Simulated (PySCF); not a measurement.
Al(H)(Cl)2(HOMe) (CH₅AlCl₂O), SMILES CO.[Cl][AlH][Cl] (of its parts, which are bonded in the computed structure), neutral, multiplicity 1.

Geometry optimised at B3LYP-D3(BJ)/def2-SVP. The structure was generated by enumeration; whether it is a known compound was not checked.

Two levels are set side by side: TDDFT-PBE/def2-SVPD (PySCF) and TDDFT-M06-2X/def2-SVPD (PySCF). Vertical, same geometry. The lowest singlet is HOMO→LUMO 95 % with PBE and HOMO→LUMO 46 %, HOMO→LUMO+1 28 %, HOMO→LUMO+2 9 % with the other functional; states are paired by order. Differences are taken from unrounded values.

```tsv
quantity	TDDFT-M06-2X	TDDFT-PBE	TDDFT-PBE minus TDDFT-M06-2X
lowest singlet excitation (eV)	7.51	5.96	-1.55
lowest triplet excitation (TDA) (eV)	7.07	5.83	-1.24
first bright state (f over 0.05) (eV)	7.77	6.63	-1.14
its oscillator strength	0.09	0.06	-0.03
```

A lower first singlet is the usual sign of a functional without exact exchange. Differences between two approximate levels are no errors against the true value.

Rough cost on one machine, each run with all the roots and properties that it gave: TDDFT-M06-2X against TDDFT-PBE about 20 times.
